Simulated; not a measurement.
Exchange energies: the exact (Fock) value of the Kohn-Sham orbitals and density-functional approximations, as 100 (|E| - |E exact|)/|E exact|, negative where the magnitude is too small. Species: Xe [Xe]; Si3+ [Ne] 3s1; Cd+ [Kr] 4d10 5s1; Mc [Rn] 5f14 6d10 7s2 7p3; Ir4+ [Xe] 4f14 5d5. All-electron calculation, non-relativistic Kohn-Sham, exchange-only B88, spin-polarised, spherical densities, point nucleus. Program: a radial shooting solver on a logarithmic mesh with Libxc functionals. Every spin shell is full or empty, so the densities are truly spherical. Functionals are evaluated on that one density, not self-consistently.

| functional | Xe | Si3+ | Cd+ | Mc | Ir4+ |
|---|---|---|---|---|---|
| exact (hartree) | -178.992 | -19.4750 | -148.609 | -620.405 | -322.628 |
| LDA | -4.72 | -8.43 | -4.91 | -3.26 | -3.84 |
| B88 | +0.01 | +0.02 | +0.05 | +0.01 | +0.11 |
| PBE | -0.44 | -0.56 | -0.41 | -0.36 | -0.30 |
| PW91 | -0.02 | -0.15 | +0.01 | 0.00 | +0.09 |
| AM05 | -4.42 | -7.26 | -4.57 | -3.12 | -3.63 |
| B86b | -0.03 | +0.09 | +0.02 | -0.07 | +0.05 |
| r2SCAN | -0.13 | +0.07 | -0.08 | -0.29 | -0.14 |
| TASK | -2.21 | -2.77 | -2.24 | -1.61 | -1.81 |
| MVS | +0.05 | -0.19 | +0.09 | -0.01 | +0.11 |

Timing: 5 timed runs behind this took 0.08 to 0.27 s of wall time each (median 0.19 s), on one thread (processor not recorded).
